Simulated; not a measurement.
Task: Calculated with a radial shooting solver on a logarithmic mesh with Libxc functionals: scalar-relativistic Kohn-Sham, exchange-only LDA, spin-unpolarised, spherical densities, finite nucleus; Fermi nuclear charge, rms radius of each element as measured or else 0.836 A^(1/3) + 0.57 fm. Response by self-consistent Sternheimer equations with the Hartree and adiabatic exchange-only LDA kernel, the relativistic mass of each level held fixed and spin-orbit coupling left out. For heavy and open-shell atoms this level of theory can miss by tens of per cent. Estimate the static dipole polarisabilities of Pa+ ([Rn] 5f2 7s2) and Ba ([Xe] 6s2) and the C6 coefficients of the three pairs.

Result: alpha = 86.60 and 264.2 bohr^3; C6 = 1158 (Pa+-Pa+), 2287 (Pa+-Ba), 5102 (Ba-Ba) hartree bohr^6.

Of two timed runs behind this, the shorter needed 1.7 s of wall time and the longer 5.9 s, on one thread (processor not recorded).
